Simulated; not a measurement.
The numbers below are computed, except where a source is named.
All-electron atom: Es LXXV in [Ar] 3d7.

Level of theory: Dirac Kohn-Sham, PBE, spin-unpolarised, spherical densities, point nucleus; open shells fill j = l - 1/2 first (a radial shooting solver on a logarithmic mesh with Libxc functionals).

Energy parts (eV):
| part | energy |
|---|---|
| total | -766431.70 |
| kinetic | 1023037.82 |
| electron-nucleus | -1874582.32 |
| Hartree | 94171.07 |
| exchange-correlation | -9058.27 |

Orbitals (lengths in bohr, moments of r in powers of bohr; r(90%) holds 90 % of the orbital's charge):
orbital  occ.  eigenvalue (eV)  r(90%)
1s1/2       2        -144656.6  0.0227
2s1/2       2        -32243.85  0.0796
2p1/2       2        -31373.76  0.0685
2p3/2       4        -25768.73  0.0832
3s1/2       2        -12001.10   0.188
3p1/2       2        -11638.58   0.180
3p3/2       4        -10221.22   0.204
3d3/2       4        -9719.562   0.180
3d5/2       3        -9435.681   0.186
4s1/2       0        -6116.467   0.351
4p1/2       0        -5958.080   0.347
4p3/2       0        -5431.805   0.380

The highest occupied level is 3d5/2 at -9435.7 eV. Summed over all electrons, <r^2> = 0.2958 bohr^2, which gives a Langevin (diamagnetic) susceptibility term of -0.234 x 10^-6 cm^3/mol.

Timing: the calculation behind this needed 0.11 s of wall time on one thread (processor not recorded).
